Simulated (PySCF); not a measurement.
**Ac⁷⁰⁺: ionisation energy**

Ac⁷⁰⁺ [Ar] 3d1 (2D) → Ac⁷¹⁺ [Ar] (1S), as a difference of total energies. Calculation: PySCF 2.14, in an uncontracted even-tempered set (17 s from 22 bohr⁻², ratio 2.5; 13 p from 29 bohr⁻², ratio 2.5; 7 d from 29 bohr⁻², ratio 2.5; 4 f from 100 bohr⁻², ratio 2.7; 3 g from 150 bohr⁻², ratio 2.7); scalar relativity by spin-free X2C-1e. Correlated levels: outer shells: [Ne] frozen; virtual orbitals above 40 to 60 times the deepest correlated orbital energy dropped. The calculations carry no spin-orbit coupling.

```csv
method,ionisation energy (eV)
UHF,8380.4
MP2 (outer shells),8380.2
SCS-MP2 (outer shells),8380.1
CCSD (outer shells),8380.0
CCSD(T) (outer shells),8380.0
```

Breit and QED terms and the two-electron picture change are absent.

The reference lies between the lowest fine-structure levels, while these numbers refer to the centres of the terms.

For comparison: 8480 ± 60 eV (theoretical estimate listed by NIST; NIST Atomic Spectra Database, ionization energies).
